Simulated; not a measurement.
`OCC[SiH2]O` + `O[Si](O)(O)O` → `O[SiH2]O[Si](O)(O)O` + `CCO`  (ligand exchange at the Si–C bond)

Calculated with an electronic-structure code (gas phase, PBE0-D4/def2-TZVP geometries, no zero-point term in ΔE). CBS: MP2 limit from def2 TZ/QZ plus the TZ coupled-cluster correction, frozen cores. This one scheme is used for every species. DFT in def2-TZVPP. B3LYP here is the variant with VWN-RPA as its local correlation; programs differ in this. Each species was taken in one conformer, which may not be the lowest.

| level | ΔE (kJ/mol) | difference from CCSD(T)/CBS |
| --- | --- | --- |
| PBE-D4 | -113.3 | 12.3 |
| r2SCAN-D4 | -125.1 | 0.5 |
| B3LYP-D4 | -129.2 | -3.6 |
| ωB97X-V | -124.1 | 1.5 |
| ωB97M-V | -123.4 | 2.2 |
| B2PLYP | -129.1 | -3.5 |
| r2SCAN | -124.8 | 0.8 |
| PBE0 | -117.8 | 7.8 |
| B3LYP | -128.8 | -3.2 |
| MP2/def2-TZVPP | -125.4 | 0.2 |
| SCS-MP2/def2-TZVPP | -129.4 | -3.8 |
| CCSD/def2-TZVPP | -128.0 | -2.4 |
| CCSD(T)/def2-TZVPP | -125.4 | 0.2 |
| MP2/def2-QZVPP | -126.3 | -0.7 |
| HF/CBS(def2) | -148.5 | -22.9 |
| MP2/CBS(def2) | -125.6 | 0.0 |
| CCSD(T)/CBS | -125.6 | 0 |

Largest T1 diagnostic among the species: 0.012.

In def2-TZVPP, CCSD(T) changes the Hartree–Fock value by +20.4 kJ/mol (the triples alone add +2.6 kJ/mol) and MP2 changes it by +20.4 kJ/mol. From PBE to PBE0 (25 % exact exchange), in def2-TZVPP and without D4, ΔE moves by −4.8 kJ/mol.

CCSD(T)/CBS has its own doubt, a few kJ/mol and more with outer-core shells, so smaller differences from it don't rank the levels.

Wall-clock times of runs on species here (9 to 13 atoms): PBE0-D4/def2-TZVPP single point (4 runs), 2.2 to 5 s each on 2 to 4 threads, plus one NVIDIA H100 GPU for one of the runs; PBE0-D4/def2-TZVP vibrational analysis (2 runs), 63 s to 4.1 min each on 2 threads. They ran on AMD EPYC 7R13 or Arm Neoverse V2 (where recorded). Some hosts and some GPUs were shared, so the times are rough. The program was a development build.
